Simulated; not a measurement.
Excited configurations of Bk3+: one electron is placed in a higher orbital outside [Rn] 5f7. The ground configuration is [Rn] 5f8. Method: Dirac Kohn-Sham, PBE, spin-unpolarised, spherical densities, point nucleus; open shells fill j = l - 1/2 first; computed with a radial shooting solver on a logarithmic mesh with Libxc functionals. Excitation = E - E(ground); binding = E(ion) - E, where the ion is the core of charge +4; n* = 4/sqrt(2 binding) in atomic units, and the quantum defect is n - n*.

| outer orbital | excitation (eV) | binding (eV) | n* | quantum defect | eigenvalue (eV) | <r> (bohr) |
|---|---|---|---|---|---|---|
| 6d3/2 | 8.055 | 30.177 | 2.686 | 3.314 | -25.294 | 2.261 |
| 6f5/2 | 24.412 | 13.819 | 3.969 | 2.031 | -11.555 | 4.445 |
| 7p1/2 | 14.459 | 23.772 | 3.026 | 3.974 | -20.639 | 3.386 |
| 7d3/2 | 23.211 | 15.021 | 3.807 | 3.193 | -13.135 | 4.930 |
| 7f5/2 | 29.135 | 9.097 | 4.892 | 2.108 | -7.913 | 7.698 |

Estimate the row for 7s1/2.

Answer. excitation (eV) 9.078; binding (eV) 29.153; n* 2.733; quantum defect 4.267; eigenvalue (eV) -25.504; <r> (bohr) 2.966. The Delta-SCF ionisation energy is 38.231 eV (NIST Atomic Spectra Database: 36.0 eV, semi-empirical). Self-interaction in the functional shifts the binding energies and quantum defects, so they are the method's values and not measured ones. Spin polarisation and multiplet splitting are left out, so open shells lie too high by an amount that depends on their filling.

Beside tabulated values, note that spin-unpolarised runs miss the spin-polarisation part of the exchange energy of open shells.

Run times: 8 timed runs behind this took 0.24 to 0.28 s of wall time each (median 0.25 s), on one thread (processor not recorded).
